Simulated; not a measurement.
Reactions of CH8O2Si2, SMILES `OC([SiH3])O[SiH3]`.

Program: an electronic-structure code. Geometries: PBE0-D4/def2-TZVP. ΔE: electronic, gas phase. CCSD(T)/CBS is the MP2 limit (def2-TZVPP, def2-QZVPP) plus CCSD(T) − MP2 in def2-TZVPP, frozen cores. This one scheme is used for every species. One conformer a species, not always the lowest.

(1) Order these by ΔE at CCSD(T)/CBS, lowest first. (Best estimate.)
A. `OC([SiH3])O[SiH3]` + `CC#CS` → `CC#CS[SiH3]` + `OC(O)[SiH3]`
B. `OC([SiH3])O[SiH3]` + `COB(N)O` → `COB(N)O[SiH3]` + `OC(O)[SiH3]`
C. `OC([SiH3])O[SiH3]` + `N=CF` → `F/C=N/[SiH3]` + `OCO[SiH3]`
D. `OC([SiH3])O[SiH3]` + `N=C(F)F` → `FC(F)=N[SiH3]` + `OC(O)[SiH3]`
E. `OC([SiH3])O[SiH3]` + `CS[SiH](O)O` → `O[SiH](O)S[SiH3]` + `CC(O)O[SiH3]`
F. `OC([SiH3])O[SiH3]` + `CC(C)BCl` → `CC([SiH3])BCl` + `CC(O)O[SiH3]`

Largest T1 diagnostic: 0.014, for `F/C=N/[SiH3]`.

Results:

(1) E (-1.25 eV), C (-0.69 eV), F (-0.56 eV), B (-0.05 eV), A (+0.25 eV), D (+0.36 eV).

Wall time of a run on species here: CCSD(T)/def2-QZVPP single point, 5.7 min. It ran on 2 threads of Arm Neoverse V2. Shared host; development build.
